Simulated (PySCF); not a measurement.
NMR data simulated for an unnamed compound:

¹H NMR (300 MHz, computed): δ 7.63 (m, 1H), 7.22 (m, 1H), 7.20 (d, 1H), 7.16 (m, 1H), 3.82 (s, 2H), 0.73 (br s, 2H).

¹³C{¹H} NMR (computed): δ 173.7 (C), 156.2 (C), 136.7 (CH), 127.4 (CH), 119.5 (CH), 119.1 (CH), 54.1 (CH2).

- shieldings: GIAO PBE0/pcSseg-1
- geometry from GFN2-xTB
- run in PySCF 2.14.0 with density-fitted response routines
- one averaged value for each set of equivalent atoms, one conformer, no solvent model, relativity neglected

Referencing at the same level of theory: TMS for ¹H (σ = 31.72 ppm), ¹³C (σ = 186.93 ppm).

**Question.** Which of these does the molecule contain: an NH or NH2 group, an N-methyl group, a benzene ring, an ester, an aldehyde?

**Answer.** 
- An NH or NH2 group: yes (δH 0.73 (br s)).
- An N-methyl group: no.
- A benzene ring: yes.
- An ester: no.
- An aldehyde: no.

The data belong to SMILES NCc1cccc(F)c1, C7H8FN; they needn't prove each group on their own.

Carbon signals by region: 1 in the far downfield region (above 160 ppm), 5 in the sp2 and nitrile region (100–160 ppm), 1 at 50–100 ppm. Above 160 ppm: 173.7, aromatic carbon bearing fluorine.

OH/NH shifts are gas-phase values; hydrogen bonding in solution moves them, usually downfield. Splittings by ¹⁹F in the carbon and heteronuclear signals aren't shown, as no couplings were computed. Shifts are as computed. Against solution values, carbons near 30 ppm lie about +3 ppm off and those near 130 ppm about +5 ppm. Of 1211 compounds with measured shifts, 218 miss one by over three times the rms of a fit or turn the order of signals round; such compounds aren't used in these exercises. Multiplicities follow the n + 1 count of equivalent neighbours, as no J values were calculated; m marks all less simple cases, F and P coupling included.

Time and hardware: the PBE0/pcSseg-1 NMR shielding run behind this (17 atoms in its input) took 28 s of wall time on one thread (processor not recorded).
